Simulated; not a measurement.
Born–Oppenheimer molecular dynamics of CH$_{9}$BSSi$_{2}$ (14 atoms, charge 0, multiplicity 1). It starts from a relaxed structure.

Theory: RKS PBE0-D4/STO-3G.

* ensemble: NVE (Milne-controlled integrator)
* time step: 0.5 fs
* steps asked: 480
* starting velocities drawn for: 1000 K
* masses: H 10 u
* seed: 844593

First frame:

```xyz
14
Properties=species:S:1:pos:R:3
B -0.814 1.487 1.524
Si -1.355 0.486 -0.052
S -1.227 1.618 -1.854
Si -0.063 -1.373 -0.105
C 1.730 -0.953 -0.443
H 0.069 2.259 1.488
H -1.312 1.300 2.570
H -2.732 0.056 0.040
H 0.039 2.033 -1.617
H -0.533 -2.274 -1.132
H -0.148 -2.073 1.157
H 2.343 -1.858 -0.497
H 2.149 -0.316 0.342
H 1.842 -0.422 -1.394
```

(1) How far do the bonds stretch over the last three quarters of this one trajectory? (Pairs bonded in most of those frames.)

Results:

(1) 
| bond | mean (Å) | spread (Å) | shortest | longest |
| --- | --- | --- | --- | --- |
| B1–Si2 | 1.942 | 0.060 | 1.81 | 2.09 |
| B1–H6 | 1.177 | 0.042 | 1.08 | 1.26 |
| B1–H7 | 1.179 | 0.051 | 1.08 | 1.28 |
| Si2–S3 | 2.161 | 0.048 | 2.09 | 2.28 |
| Si2–Si4 | 2.255 | 0.050 | 2.16 | 2.34 |
| Si2–H8 | 1.448 | 0.015 | 1.41 | 1.47 |
| S3–H9 | 1.360 | 0.037 | 1.30 | 1.42 |
| Si4–C5 | 1.889 | 0.061 | 1.76 | 1.99 |
| Si4–H10 | 1.453 | 0.045 | 1.37 | 1.56 |
| Si4–H11 | 1.462 | 0.069 | 1.34 | 1.58 |
| C5–H12 | 1.102 | 0.043 | 1.03 | 1.19 |
| C5–H13 | 1.102 | 0.026 | 1.06 | 1.15 |
| C5–H14 | 1.103 | 0.043 | 1.02 | 1.18 |

Mean temperature of the second half: 646 K. The conserved energy stayed within 0.0031 meV per atom of its start (net change -0.0025 meV per atom), so the integration is sound. A run of 0.24 ps of so small a system gives no equilibrium averages. Limits of this set-up: minimal basis.

The run took 17 min on 1 thread of Arm Neoverse V2, on a shared host, peak memory 0.1 GiB.
